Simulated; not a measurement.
`[CH3][SnH2][NH][SiH3]`, 13 atoms. Charge 0, multiplicity 1. Correlated methods include outer-core shells of Sn, which these sets cover unevenly. Sn takes the def2 core potential. All runs use 4 threads of an Arm Neoverse V1 on a shared host. Correlated methods freeze the cores.

(1) Give the basis size and wall time and peak host memory of each of these runs. RHF-CCSD(T)/def2-SVP energy; RKS r2SCAN-D4/def2-TZVPP energy and forces; RHF-MP2/def2-QZVPP energy; RKS PBE0-D4/def2-TZVP relaxation (25 steps); RKS revPBE-D4/def2-TZVPP energy; RKS BLYP-D4/def2-TZVPP energy; RKS PBE0-D4/def2-TZVP frequencies; RKS PBE0-D4/def2-QZVPP energy; RHF-CCSD(T)/def2-TZVPP energy; RKS ωB97M-V/def2-SVP energy; RKS ωB97X-V/def2-TZVPP energy; RKS ωB97M-V/def2-QZVPP energy. (Estimate.)

Answers

(1) The calculation gave: Other jobs shared the machine, so times are rough.

```
                   level                    job  functions  wall time  peak host memory (GiB)
RKS revPBE-D4/def2-TZVPP                 energy        280      2.6 s                    0.39
  RKS BLYP-D4/def2-TZVPP                 energy        280      2.8 s                    0.39
    RKS ωB97M-V/def2-SVP                 energy        117      5.5 s                    0.48
RKS r2SCAN-D4/def2-TZVPP      energy and forces        280      6.5 s                    0.42
    RHF-CCSD(T)/def2-SVP                 energy        117        9 s                    0.68
  RKS ωB97X-V/def2-TZVPP                 energy        280       11 s                    0.97
  RKS PBE0-D4/def2-QZVPP                 energy        536       14 s                     2.2
      RHF-MP2/def2-QZVPP                 energy        536       31 s                     3.7
  RKS ωB97M-V/def2-QZVPP                 energy        536       32 s                     2.6
   RKS PBE0-D4/def2-TZVP  relaxation (25 steps)        203       98 s                    0.59
   RKS PBE0-D4/def2-TZVP            frequencies        203    3.5 min                     0.6
  RHF-CCSD(T)/def2-TZVPP                 energy        280    5.6 min                     8.4
```
